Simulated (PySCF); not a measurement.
## Where the electron goes

Compound: C₂H₉NO₂Si₂.
Z-matrix (Å and degrees, PBE0-D3(BJ)/def2-SVP geometry), rows numbered from 1:
```
C 
C   1  1.4980
O   2  1.2075  1  125.28
O   2  1.3367  1  113.12  3  -179.98
Si  4  1.7264  2  116.24  1   179.33
N   5  1.7242  4  107.42  2  -179.32
Si  6  1.7459  5  127.91  4    82.89
H   1  1.0999  2  109.56  3  -121.08
H   1  1.0999  2  109.56  3   121.83
H   1  1.0954  2  110.06  3     0.34
H   5  1.4825  4  108.06  2   -62.12
H   5  1.4840  4  108.05  2    63.38
H   6  1.0172  5  115.28  4   -85.20
H   7  1.4967  6  112.89  5  -104.01
H   7  1.4950  6  110.71  5   135.44
H   7  1.4917  6  106.77  5    15.78
```

Theory: PySCF, TDDFT CAM-B3LYP/def2-SVPD, vertical, gas phase, core orbitals frozen in the response.

Kohn–Sham orbitals with the atoms that hold most of them (Löwdin shares over 4%, at most four atoms; ? is withheld):

```csv
orbital,ε (eV),atoms
HOMO-3,-11.10,"Si7 31%, H16 22%, H15 14%, O3 8%"
HOMO-2,-10.53,"O4 34%, O3 19%, Si5 16%, H12 11%"
HOMO-1,-9.80,?
HOMO,?,?
LUMO,0.77,"Si7 24%, Si5 20%, H13 13%, N6 8%"
LUMO+1,1.16,"C2 34%, O3 26%, O4 11%, C1 8%"
LUMO+2,1.30,"C1 18%, C2 13%, Si5 8%, Si7 8%"
```

Q: Which atoms hold the HOMO-1, and with what shares?

A: O3 (bonded to C) 52%; N6 (bonded to 2 Si and H) 11%; O4 (bonded to C and Si) 9%; C1 (bonded to C and 3 H) 6%. By element: oxygen 61%, nitrogen 11%, carbon 6% or more.

Q: Give the leading atoms of the HOMO.

A: N6 (bonded to 2 Si and H) 43%; O3 (bonded to C) 16%; Si7 (bonded to N and 3 H) 10%; H14 (bonded to Si) 6%.

Q: What is the HOMO energy, and the HOMO–LUMO gap?

A: ε(HOMO) = -9.22 eV; the gap is 9.98 eV (0.3669 hartree).

Q: The HOMO–LUMO gap is 9.98 eV. Where does the response calculation put the lowest singlet, and from which orbitals?

A: S1 is at 5.84 eV (f = 0.0008), 4.15 eV below the gap, made of HOMO-1→LUMO+1 (60%), HOMO→LUMO+1 (30%). Its leading pair isn't HOMO and LUMO; the energies of that pair differ by 10.96 eV. 

Next come S2 at 6.65 eV (f 0.0054), HOMO→LUMO (78%), HOMO-1→LUMO (10%); S3 at 7.61 eV (f 0.041), HOMO→LUMO+2 (50%), HOMO→LUMO+5 (12%), HOMO→LUMO (8%); S4 at 7.81 eV (f 0.050), HOMO→LUMO+3 (37%), HOMO-1→LUMO+2 (14%), HOMO→LUMO+1 (12%); S5 at 7.92 eV (f 0.0061), HOMO→LUMO+3 (36%), HOMO→LUMO+1 (17%), HOMO→LUMO+4 (9%).

Time: 8.1 min (grids of density and orbitals included); peak memory 1.1 GiB. Hardware: Intel Xeon at 2.50 GHz, one thread, no GPU (shared host).

One conformer stands for the species.
